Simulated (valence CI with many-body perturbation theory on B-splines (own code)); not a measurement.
## Level structure of Ra65+

Calculated by valence CI with perturbative core correlation (CI+MBPT): five valence electrons over a frozen Dirac-Fock core [Ar], radial functions for each j: 7 s, 7 p, 8 d, 6 f, 4 g, 1 h, with the one-electron correlation potential Σ1, the two-electron term Σ2, the three-electron term Σ3, Breit, model QED; selected CI, second order for the rest (own B-spline code, finite nucleus).

No measured spectrum was set against this ion. As an estimate, large intervals hold to a few tenths of a per cent, small ones and those within an open d or f shell to about a per cent. Among the levels kept, up to 280 cm⁻¹ of a level comes from second order outside the variational space, and about a tenth of that is noise between levels of different J, which matters for small intervals. The list stops below the first excitations out of the core. Only levels of the ground parity were solved; by the run's estimate the other parity begins above the list, which can be wrong where configurations are misplaced.

Levels 1 to 13 of 13, with energies above the lowest level, (3d3/2^4 3d5/2) J=5/2. "Leading %" is the weight of the configuration and term that name the level; weights of strongly mixed levels are sums over their largest components and can fall short. In the jj column 3d3/2^4 stands for four electrons in 3d with j = 3/2. Lifetimes count E1, E2, E3, M1 and M2 decay at the calculated energies, and are blank where another channel may lead or the interval is too uncertain; long ones can be off by a factor of two.

```csv
No.,Configuration,Term,J,E (eV),Leading %,Lifetime,Leading jj,g
1,3d⁵,²D,5/2,0.00,28,,3d3/2^4 3d5/2 (99 %),1.225
2,3d⁵,⁶S,5/2,146.05,30,20.8 ns,3d3/2^3 3d5/2^2 (98 %),1.310
3,3d⁵,⁴G,7/2,159.46,30,48.8 ns,3d3/2^3 3d5/2^2 (100 %),1.156
4,3d⁵,²H,11/2,160.06,47,,3d3/2^3 3d5/2^2 (100 %),1.083
5,3d⁵,⁴D,3/2,162.65,37,22.6 ns,3d3/2^3 3d5/2^2 (100 %),1.108
6,3d⁵,²G,9/2,168.17,37,94.1 μs,3d3/2^3 3d5/2^2 (99 %),1.120
7,3d⁵,²D,5/2,173.76,40,2.33 μs,3d3/2^3 3d5/2^2 (99 %),1.116
8,3d⁵,²F,7/2,178.79,39,745 ns,3d3/2^3 3d5/2^2 (99 %),1.055
9,3d⁵,²S,1/2,180.56,36,14.1 μs,3d3/2^3 3d5/2^2 (98 %),1.713
10,3d⁵,²D,3/2,203.41,67,417 ns,3d3/2^3 3d5/2^2 (98 %),0.803
11,3d⁵,⁶S,5/2,304.07,39,11.2 ns,3d3/2^2 3d5/2^3 (98 %),1.328
12,3d⁵,⁴G,11/2,314.55,51,28.8 ns,3d3/2^2 3d5/2^3 (100 %),1.086
13,3d⁵,⁴D,7/2,315.14,52,19.3 ns,3d3/2^2 3d5/2^3 (100 %),1.202
```

The ionisation energy to 3d⁴ ³P0 of the next ion comes out as 7383.4 eV (NIST: 7380 ± 30 eV (theoretical)). All 13 levels together are meant to be complete up to 316.10 eV.

Timing: the calculation behind this needed 65 s on one thread of Arm Neoverse N1. The host was shared, so the time is rough.
